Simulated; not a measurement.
Neutral seaborgium, 106 electrons, occupied as [Rn] 5f14 6d4 7s2 (the NIST ground configuration). All-electron calculation, scalar-relativistic Kohn-Sham, BP86, spin-polarised, spherical densities, point nucleus; open shells are filled with parallel spins first (spin-orbit coupling, left out, can overturn this in heavy ions). Program: a radial shooting solver on a logarithmic mesh with Libxc functionals.

Local quantities along the radius. ELF = 1/(1 + alpha^2) is the electron localisation function; alpha = (tau - tau_W)/tau_unif compares the Pauli kinetic energy density with that of the uniform gas (summed over spins). tau is taken from the large components.

r (bohr)	ELF	alpha
0.001276	1.000	0.02204
0.001785	0.999	0.03041
0.002478	0.998	0.04480
0.003468	0.995	0.07359
0.004814	0.982	0.1351
0.006683	0.925	0.2848
0.009352	0.691	0.6693
0.01298	0.377	1.286
0.01817	0.388	1.256
0.02522	0.658	0.7214
0.03529	0.744	0.5872
0.04899	0.485	1.031
0.068	0.386	1.262
0.09516	0.682	0.6826
0.1321	0.511	0.9775
0.1848	0.408	1.204
0.2566	0.708	0.6422
0.3591	0.372	1.298
0.4985	0.510	0.9809
0.692	0.603	0.8113
0.9683	0.462	1.079
1.344	0.503	0.9939
1.881	0.397	1.232
2.611	0.410	1.198
3.654	0.431	1.148
5.072	0.161	2.280
7.041	0.010	9.891
9.853	0.000	97.73

On this mesh the ELF has minima near r = 0.015, 0.058, 0.16, 0.42, 2.2 bohr, which separate the shells, and maxima near 0.035 (0.74), 0.095 (0.68), 0.26 (0.71), 0.59 (0.64), 1.3 (0.50), 3.1 (0.46).

Cost: the calculation behind this took 0.43 s on one thread of Arm Neoverse V2. The host was shared with other jobs.
